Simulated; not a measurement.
Results of a calculation; reference values are marked as such.
At69+, 16 electrons, occupied as [Ne] 3s2 3p4 (the NIST ground configuration). Code: a radial shooting solver on a logarithmic mesh with Libxc functionals. Model: non-relativistic Kohn-Sham, LDA (Slater exchange, Perdew-Wang correlation), spin-unpolarised, spherical densities, point nucleus; relativity is left out, which matters for an element this heavy.

Normalised radial functions P(r) = r R(r), r in bohr:

r	1s	3p
0.001759	2.3576	0.0199
0.002183	2.8225	0.0301
0.002709	3.3498	0.0454
0.003362	3.9332	0.0680
0.004173	4.5569	0.1012
0.005179	5.1928	0.1492
0.006479	5.8182	0.2208
0.008042	6.3255	0.3177
0.009981	6.6617	0.4496
0.01239	6.7449	0.6228
0.01537	6.5037	0.8395
0.01908	5.9033	1.0927
0.02368	4.9719	1.3585
0.02963	3.7720	1.5952
0.03677	2.5697	1.7034
0.04563	1.5173	1.5879
0.05664	0.7505	1.1472
0.07029	0.2982	0.3384
0.08724	0.0903	-0.7518
0.1083	0.0195	-1.8650
0.1355	0.0026	-2.6442
0.1681	0.0002	-2.7270
0.2086	0.0000	-2.1589
0.259	0.0000	-1.2904
0.3214	0.0000	-0.5582
0.3989	0.0000	-0.1641
0.495	0.0000	-0.0302

1s: eigenvalue -90895 eV, 0 radial nodes, <r> = 0.0178 bohr, 90 % of the charge inside 0.0316 bohr. 3p: eigenvalue -8080.8 eV, 1 radial node at r = 0.0755 bohr, <r> = 0.163 bohr, 90 % of the charge inside 0.241 bohr.

Run time: the calculation behind this took 0.05 s of wall time on one thread (processor not recorded).
